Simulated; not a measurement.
Values are calculated unless marked as measured or tabulated.
All-electron atom: Se4+ in [Ar] 3d10 4s2 (the NIST ground configuration).

Level of theory: Dirac Kohn-Sham, LDA (Slater exchange, VWN5 correlation), spin-unpolarised, spherical densities, finite nucleus; Fermi nuclear charge, rms radius 4.14 fm (a radial shooting solver on a logarithmic mesh with Libxc functionals).

Energy parts (eV):
part                       energy
total                  -65934.891
kinetic                 67495.017
electron-nucleus      -157746.344
Hartree                 26581.682
exchange-correlation    -2265.245

Orbitals (lengths in bohr, moments of r in powers of bohr):
orbital  occ.  eigenvalue (eV)     <r^2>
1s1/2       2        -12532.31  0.002623
2s1/2       2        -1656.018   0.04535
2p1/2       2        -1492.564   0.03491
2p3/2       4        -1450.870   0.03637
3s1/2       2        -264.1086    0.3801
3p1/2       2        -208.1296    0.3976
3p3/2       4        -202.2266    0.4119
3d3/2       4        -105.1919    0.4802
3d5/2       6        -104.2843    0.4865
4s1/2       2         -62.1873     2.833
4p1/2       0         -48.9699     3.541
4p3/2       0         -48.2765     3.632
4d3/2       0         -29.4452     6.301
4d5/2       0         -29.3647     6.338
4f5/2       0         -16.2821     13.93
4f7/2       0         -16.2810     13.93
5s1/2       0         -25.7920     12.40

The highest occupied level is 4s1/2 at -62.187 eV. For comparison, the ionisation energy in NIST's Atomic Spectra Database is 68.3 eV (semi-empirical). In exact Kohn-Sham theory the highest level is minus the ionisation energy, but local and semilocal functionals leave it too shallow, through self-interaction and a potential that decays too fast; potentials with the right tail come closer. The electron density at the nucleus is 3.958e+04 e/bohr^3. The density falls to 0.001 e/bohr^3 at r = 2.92 bohr. Summed over all electrons, <r^2> = 14.02 bohr^2, which gives a Langevin (diamagnetic) susceptibility term of -11.1 x 10^-6 cm^3/mol.

The run behind this took 0.14 s on one thread (processor not recorded).
